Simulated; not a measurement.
The numbers below are computed, except where a source is named.
Ra5+, configuration [Xe] 4f14 5d(3/2: 4, 5/2: 5) 6s2 6p(1/2: 2, 3/2: 2) (not the ground configuration). Code: a radial shooting solver on a logarithmic mesh with Libxc functionals. Model: Dirac Kohn-Sham, relativistic LDA (MacDonald-Vosko exchange, VWN5 correlation), spin-unpolarised, spherical densities, finite nucleus; Fermi nuclear charge, rms radius 5.7211 fm.

Normalised radial functions P(r) = r R(r) (large component), r in bohr:

r	5d5/2
0.002882	0.0002
0.003874	0.0005
0.005168	0.0012
0.006948	0.0027
0.009341	0.0060
0.01246	0.0129
0.01675	0.0271
0.02252	0.0548
0.03004	0.1031
0.04038	0.1831
0.05429	0.2929
0.073	0.4035
0.09736	0.4394
0.1309	0.2987
0.176	-0.0646
0.2347	-0.4817
0.3156	-0.6253
0.4243	-0.2256
0.5659	0.5087
0.7608	1.0853
1.023	1.1031
1.375	0.7022
1.834	0.2940
2.466	0.0718
3.316	0.0090
4.422	0.0005
5.946	0.0000

5d5/2: eigenvalue -122.25 eV, 2 radial nodes at r = 0.168, 0.466 bohr, <r> = 0.990 bohr, 90 % of the charge inside 1.44 bohr.

Time and hardware: the run behind this took 0.21 s of wall time on one thread (processor not recorded).
